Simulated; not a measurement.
Basis sets compared for Cu(SMe2)(vinyl) (C4H9CuS). The state is a singlet with charge 0. Geometry PBE-D4/def2-SVP. The program on 4 threads of Arm Neoverse V1 on a shared host; times are rough, and most runs start from earlier orbitals.

```xyz
15

C     0.731    1.369    1.926
C    -1.380    2.033    0.202
C     0.164   -2.392   -1.113
C     0.819   -2.921   -2.173
Cu    0.266   -0.599   -0.546
S     0.374    1.524    0.141
H     0.038    0.650    2.404
H     0.663    2.362    2.411
H     1.766    0.988    2.009
H    -1.986    1.287    0.750
H    -1.465    3.032    0.673
H    -1.729    2.088   -0.846
H    -0.477   -3.108   -0.554
H     1.491   -2.326   -2.818
H     0.723   -3.988   -2.464
```

The restricted singlet is unstable towards broken spin symmetry in Hartree–Fock (as tested in another run); at PBE-D4/def2-SVP, PBE-D4/def2-TZVP, PBE0-D4/def2-SVP, PBE0-D4/def2-TZVP this wasn't settled. No other spin state of charge 0 was run. Another isomer (singlet) lies 0.93 eV lower at PBE0-D4/def2-TZVP; other spin states weren't run for this one.

Binding counts from free atoms (C triplet, Cu doublet, S triplet, H doublet) in the same basis, without a counterpoise term.

```json
{"level": "PBE-D4/def2-SVP", "functions": "150", "energy (Eh)": "-2195.4210", "HOMO (eV)": "-4.38", "LUMO (eV)": "-0.93", "binding per atom (eV)": "3.91", "wall time": "2.2 s"}
{"level": "PBE0-D4/def2-SVP", "functions": "150", "energy (Eh)": "-2195.4791", "HOMO (eV)": "-5.48", "LUMO (eV)": "0.03", "binding per atom (eV)": "3.82", "wall time": "2.9 s"}
```

Question: Estimate the rows for PBE-D4/def2-TZVP (with forces), PBE0-D4/def2-TZVP.

Answer: 
```
                         level  functions  energy (Eh)  HOMO (eV)  LUMO (eV)  binding per atom (eV)  wall time
PBE-D4/def2-TZVP (with forces)        260   -2195.9921      -4.67      -1.33                   3.86      4.7 s
             PBE0-D4/def2-TZVP        260   -2196.0340      -5.74      -0.39                   3.78        7 s
```
